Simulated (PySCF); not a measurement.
Here is a job for PySCF.
```python
from pyscf import gto, scf, dft

mol = gto.M(
    atom='''
C     1.058338    0.477277    0.971104
C     0.965020   -0.698687    0.011919
Si   -0.842119   -0.379769   -0.772707
C    -0.318791    0.990116    0.581044
H     1.863183    1.167646    0.738062
H     1.135847    0.184821    2.013771
H     1.689762   -0.659652   -0.796696
H     0.945722   -1.665050    0.508312
H    -1.879580   -1.310922   -0.349899
H    -0.850387    0.079794   -2.155050
H    -0.299120    1.956646    0.084993
H    -1.043160    0.951249    1.390001
''',
    basis='3-21g',
    charge=1,
    spin=1,
    verbose=4,
)

mf = dft.UKS(mol)
mf.xc = 'm06l'
mf.kernel()
```

### Question
What does this run give for the number of basis functions, Mulliken (on the basis functions themselves) charges in atom order, <S^2>, total energy, nuclear repulsion energy, HOMO energy?

### Answer

The number of basis functions comes out as 56, the Mulliken (on the basis functions themselves) charges in atom order is C1 -0.44, C2 -0.83, Si3 1.14, C4 -0.83, H5 0.32, H6 0.32, H7 0.37, H8 0.37, H9 -0.08, H10 -0.08, H11 0.37, H12 0.37 and the <S^2> comes out as 0.753. The total energy comes out as -406.074161 Ha, the nuclear repulsion energy is 165.2511 Eh and the HOMO energy is -12.50 eV.

These values belong to the state on which the SCF converged, which isn't shown to be the lowest.
